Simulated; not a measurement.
The zinc ion Zn3+, 27 electrons, occupied as [Ne] 3s1 3p6 3d9 4s1 (not the ground configuration). All-electron calculation, Dirac Kohn-Sham, exchange-only LDA, spin-unpolarised, spherical densities, finite nucleus; open shells fill j = l - 1/2 first; Fermi nuclear charge, rms radius 3.9283 fm. Program: a radial shooting solver on a logarithmic mesh with Libxc functionals.

Radial electron density D(r) = 4 pi r^2 rho(r):

```
   r/bohr * D(r) (the largest magnitude, 41.6, reaches the edge; | marks zero)
 0.004219 |    *
 0.004834 |     *
 0.005538 |      *
 0.006294 |        *
 0.007211 |          *
 0.008262 |             *
  0.00939 |               *
  0.01076 |                   *
  0.01232 |                       *
  0.01401 |                          *
  0.01605 |                               *
  0.01824 |                                   *
   0.0209 |                                       *
  0.02394 |                                          *
  0.02721 |                                             *
  0.03117 |                                               *
  0.03572 |                                               *
  0.04059 |                                               *
  0.04651 |                                             *
  0.05328 |                                          *
  0.06056 |                                        *
  0.06938 |                                      *
  0.07885 |                                      *
  0.09034 |                                        *
   0.1035 |                                           *
   0.1176 |                                               *
   0.1348 |                                                    *
   0.1544 |                                                      *
   0.1755 |                                                     *
   0.2011 |                                                 *
   0.2285 |                                          *
   0.2618 |                                   *
   0.2999 |                            *
   0.3409 |                         *
   0.3906 |                         *
   0.4475 |                            *
   0.5086 |                              *
   0.5827 |                              *
   0.6675 |                            *
   0.7587 |                        *
   0.8692 |                  *
   0.9879 |             *
    1.132 |        *
    1.297 |     *
    1.474 |   *
    1.689 | *
    1.935 |*
    2.199 |*
    2.519 |*
    2.886 *
     3.28 *
    3.758 *
    4.271 *
    4.893 *
    5.606 *
```

D(r) has 3 maxima, at r = 0.0354, 0.159, 0.560 bohr, and minima at 0.0752, 0.363 bohr, inside which lie 2.10, 11.01 electrons.

The run behind this took 0.09 s (wall time) on one thread (processor not recorded).
